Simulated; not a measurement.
Ts I, 117 electrons, occupied as [Rn] 5f14 6d10 7p5 7d2 (a chosen configuration; the ground configuration is not known). Calculated with a radial shooting solver on a logarithmic mesh with Libxc functionals: Dirac Kohn-Sham, exchange-only B88, spin-unpolarised, spherical densities, point nucleus; open shells fill j = l - 1/2 first.

Normalised radial functions P(r) = r R(r) (large component), r in bohr:

| r | 6p3/2 | 6d5/2 |
|---|---|---|
| 0.0005125 | 0.0013 | 0.0000 |
| 0.0006063 | 0.0017 | 0.0000 |
| 0.0007229 | 0.0023 | 0.0000 |
| 0.000862 | 0.0032 | 0.0000 |
| 0.00102 | 0.0042 | 0.0000 |
| 0.001216 | 0.0058 | 0.0000 |
| 0.001438 | 0.0077 | 0.0001 |
| 0.001715 | 0.0104 | 0.0001 |
| 0.002045 | 0.0140 | 0.0002 |
| 0.002419 | 0.0186 | 0.0003 |
| 0.002885 | 0.0248 | 0.0004 |
| 0.00344 | 0.0329 | 0.0007 |
| 0.00407 | 0.0429 | 0.0011 |
| 0.004853 | 0.0562 | 0.0018 |
| 0.005787 | 0.0728 | 0.0029 |
| 0.006845 | 0.0922 | 0.0045 |
| 0.008162 | 0.1165 | 0.0070 |
| 0.009656 | 0.1431 | 0.0108 |
| 0.01151 | 0.1739 | 0.0167 |
| 0.01373 | 0.2054 | 0.0254 |
| 0.01624 | 0.2331 | 0.0374 |
| 0.01937 | 0.2543 | 0.0550 |
| 0.02309 | 0.2604 | 0.0791 |
| 0.02732 | 0.2443 | 0.1089 |
| 0.03257 | 0.1964 | 0.1470 |
| 0.03884 | 0.1119 | 0.1901 |
| 0.04595 | -0.0008 | 0.2310 |
| 0.05479 | -0.1384 | 0.2643 |
| 0.06481 | -0.2614 | 0.2746 |
| 0.07729 | -0.3408 | 0.2475 |
| 0.09216 | -0.3258 | 0.1688 |
| 0.109 | -0.1997 | 0.0440 |
| 0.13 | 0.0326 | -0.1208 |
| 0.155 | 0.2925 | -0.2774 |
| 0.1834 | 0.4560 | -0.3625 |
| 0.2187 | 0.4289 | -0.3286 |
| 0.2587 | 0.1806 | -0.1602 |
| 0.3084 | -0.2240 | 0.1172 |
| 0.3678 | -0.5750 | 0.3919 |
| 0.4351 | -0.6608 | 0.5289 |
| 0.5188 | -0.3953 | 0.4514 |
| 0.6186 | 0.1409 | 0.1495 |
| 0.7318 | 0.6920 | -0.2572 |
| 0.8727 | 1.0845 | -0.6665 |
| 1.041 | 1.1745 | -0.9345 |
| 1.231 | 1.0116 | -1.0054 |
| 1.468 | 0.7096 | -0.9055 |
| 1.736 | 0.4228 | -0.7090 |
| 2.07 | 0.2030 | -0.4764 |
| 2.469 | 0.0790 | -0.2769 |
| 2.921 | 0.0258 | -0.1428 |
| 3.483 | 0.0062 | -0.0603 |
| 4.153 | 0.0011 | -0.0210 |
| 4.912 | 0.0001 | -0.0062 |
| 5.858 | 0.0000 | -0.0014 |
| 6.985 | 0.0000 | -0.0002 |
| 8.263 | 0.0000 | 0.0000 |
| 9.853 | 0.0000 | 0.0000 |
| 11.66 | 0.0000 | 0.0000 |
| 13.9 | 0.0000 | 0.0000 |
| 16.57 | 0.0000 | 0.0000 |
| 19.61 | 0.0000 | 0.0000 |
| 23.38 | 0.0000 | 0.0000 |

6p3/2: eigenvalue -98.070 eV, 4 radial nodes at r = 0.0459, 0.127, 0.281, 0.593 bohr, <r> = 1.08 bohr, 90 % of the charge inside 1.52 bohr. 6d5/2: eigenvalue -36.428 eV, 3 radial nodes at r = 0.115, 0.288, 0.660 bohr, <r> = 1.37 bohr, 90 % of the charge inside 2.00 bohr.

Timing: the calculation behind this took 0.32 s of wall time on one thread (processor not recorded).
